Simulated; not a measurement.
Consider the atomization: `[CH3][SnH2][Zn][F]` → C• + F• + 5 H• + Sn• + Zn (atom).

Computed with an electronic-structure code on PBE0-D4/def2-TZVP structures; ΔE is electronic, products minus reactants. CCSD(T)/CBS is the MP2 limit (def2-TZVPP, def2-QZVPP) plus CCSD(T) − MP2 in def2-TZVPP, frozen cores. This one scheme is used for every species, atoms too. For atomizations the MP2-based limit and the directly extrapolated one differ by several kJ/mol either way, and by 10 to 25 for some Ge, Se and Sn compounds, so smaller differences from it don't rank the levels. Functionals use def2-TZVPP. B3LYP here is the variant with VWN-RPA as its local correlation; programs differ in this. HSE06 is defined as in plane-wave codes. No spin–orbit coupling; open shells (•) take unrestricted orbitals. Spin–orbit coupling would lower the free atoms: a little for C, F; strongly for Sn. Elements past krypton have def2 core potentials. For Sn outer-core shells are correlated without core-valence functions, so the limit isn't a true one: a few kJ/mol of doubt a bond, and 10 to 20 or more in all where bonds break to atoms. Scalar relativity is left out up to krypton. Each species was taken in one conformer, which may not be the lowest.

```csv
level,ΔE (kcal/mol),difference from CCSD(T)/CBS
LDA (SPW92),704.7,80.9
revPBE-D4,604.4,-19.4
BLYP-D4,607.9,-15.9
B3LYP-D4,611.6,-12.2
HSE06-D4,613.3,-10.5
CAM-B3LYP-D4,619.3,-4.5
ωB97M-V,617.3,-6.5
PBE,617.2,-6.6
revPBE,594.6,-29.2
r2SCAN,619.7,-4.1
BHLYP,593.1,-30.7
LC-ωPBE,621.4,-2.4
HF/def2-SVP,448.4,-175.4
HF/def2-TZVPP,449.3,-174.5
SCS-MP2/def2-TZVPP,606.4,-17.4
HF/CBS(def2),452.6,-171.2
CCSD(T)/CBS,623.8,0
```

Largest T1 diagnostic among the species: 0.017.

From PBE to PBE0 (25 % exact exchange), in def2-TZVPP and without D4, ΔE moves by −7.2 kcal/mol: exact exchange takes away binding that semilocal exchange gives to molecules. Leaving LDA and LC-ωPBE aside and taking each functional with its dispersion term where it has one, the values, not all of them listed here, spread over 25.1 kcal/mol, from BHLYP-D4 to ωB97X-V. LDA lies +87.5 kcal/mol from PBE without D4, its usual overbinding.

Wall-clock times of runs on species here (9 atoms): revPBE-D4/def2-TZVPP single point, 1.5 s; PBE-D4/def2-TZVPP single point, 1.9 s; BHLYP-D4/def2-TZVPP single point, 2.6 s; B3LYP-D4/def2-TZVPP single point, 3.8 s; wB97M-V/def2-TZVPP single point, 8 s; PBE0-D4/def2-TZVP vibrational analysis, 1.7 min. They ran on 4 threads of Intel Xeon Platinum 8488C. The hosts were shared with other jobs. The program was a development build.
